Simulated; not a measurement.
Program: an electronic-structure code. Geometries: PBE0-D4/def2-TZVP. ΔE: electronic, gas phase. CCSD(T)/CBS is the MP2 limit (def2-TZVPP, def2-QZVPP) plus CCSD(T) − MP2 in def2-TZVPP, frozen cores. This one scheme is used for every species. Functionals use def2-TZVPP. HSE06 is defined as in plane-wave codes. For Ge outer-core shells are correlated without core-valence functions, which leaves a few kJ/mol of doubt a bond. Scalar relativity is left out up to krypton. One conformer a species, not always the lowest.

`CC(C)(C)C(=O)O` + `[OH][Ge][F]` → `CC(C)(C)[O][Ge][F]` + `O=CO`  (substitution at a C–C bond)

```csv
level,ΔE (kJ/mol)
r2SCAN-D4,50.4
HSE06-D4,52.5
B2PLYP,48.6
HSE06,54.5
```

What does CCSD(T)/CBS give? (Best estimate.)

Computed: +53.6 kJ/mol. The listed levels differ from it by -3.2, -1.1, -5.0, 0.9 kJ/mol.

Largest T1 diagnostic among the species: 0.016.

From BLYP to BHLYP (50 % exact exchange), in def2-TZVPP and without D4, ΔE moves by +10.1 kJ/mol. The D4 term adds −3.5 kJ/mol with B3LYP and −2.0 kJ/mol with PBE0; it sums over pairs of atoms, weighted by their polarisabilities, and B3LYP, whose exchange is more repulsive, gets the larger term.

B3LYP here is the variant with VWN-RPA as its local correlation; programs differ in this.

CCSD(T)/CBS has its own doubt, a few kJ/mol and more with outer-core shells, so smaller differences from it don't rank the levels.

Wall times of runs on species here (4 to 17 atoms): PBE0-D4/def2-TZVPP single point (4 runs), 0.65 to 13 s each on 2 to 3 threads, plus one NVIDIA H100 GPU for 2 of the runs; CCSD(T)/def2-QZVPP single point, 8 min on 2 threads. They ran on AMD EPYC or AMD EPYC 7R13 (where recorded). Some hosts and some GPUs were shared, so the times are rough. The program was a development build.
